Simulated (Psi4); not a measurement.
tetraarsenic (As₄), singlet, at a GFN2-xTB geometry.

Psi4 was given this input:
```
memory 2 GB

molecule {
0 1
As   -0.98818600    0.08569794   -1.07294968
As    0.66338791    1.29259141    0.15556555
As    0.99228668   -1.01989496   -0.33205142
As   -0.66748859   -0.35839439    1.24943554
}

set {
  basis cc-pvtz
}

energy('cam-b3lyp')
print_variables()
```

Estimate the nuclear repulsion energy that Psi4 1.11 with CAM-B3LYP/cc-pVTZ returns for this input.

1449.0693 Eh

What total energy does CAM-B3LYP/cc-pVTZ give?

-8944.2504 Eh

Estimate the number of basis functions that CAM-B3LYP/cc-pVTZ returns for this input.

172

Give the dipole moment at the level CAM-B3LYP/cc-pVTZ.

0.00 D
